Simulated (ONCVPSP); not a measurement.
# Th: ONCV pseudisation with LDA (Perdew-Wang 92), scalar-relativistic reference atom.

ONCVPSP 4.0.1 input, shortened (lines: element, Z, core and valence counts, functional; n l f; lmax; l rc ep ncon nbas qcut; lloc lpopt rc5 dvloc0; l nproj debl; icmod fcfact rcfact), LDA (Perdew-Wang 92), scalar-relativistic:

```
  Th 90.00   13    4  -001012      upf
    1    0    2.00
    2    0    2.00
    2    1    6.00
    3    0    2.00
    3    1    6.00
    3    2   10.00
    4    0    2.00
    4    1    6.00
    4    2   10.00
    4    3   14.00
    5    0    2.00
    5    1    6.00
    5    2   10.00
    6    0    2.00
    6    1    6.00
    6    2    3.00
    7    0    1.00
    3
    0    2.90    0.00    4    7    4.70
    1    2.70    0.00    4    9    4.70
    2    4.00    0.00    4    9    4.70
    3    3.00    0.03    4    7    3.80
    4    5    2.20   -1.00
    0    2    0.50
    1    1    0.70
    2    2    2.00
    3    2    0.80
    3    4.25    1.75
```

In the f channel the program set the typed energies aside and used -0.112, 0.688 Ha.

What the tests gave:

```
Cutoffs needed             : 6.5 Ha and 8.6 Ha (the cutoffs (Ha) at which the residual kinetic energy of the hardest occupied pseudo-wave falls to 1 and 0.1 mHa per electron) The cutoffs count occupied waves only; projector 2 of the f channel, the hardest unoccupied one, needs 25 Ha at the loose tolerance.
Ghost test                 : no bound ghost flagged; GHOST(+) flagged for s at 50.2 eV
Largest excitation error   : -79 meV (all-electron minus pseudo) for 6s2 6p6 6d1 7s0, out of 4 test configurations
rms error of d²Exc/dni dnj : 5.57 mHa without and 2.00 mHa with the model core
```

Generation and tests took about 4.1 s on one core of a shared server CPU.
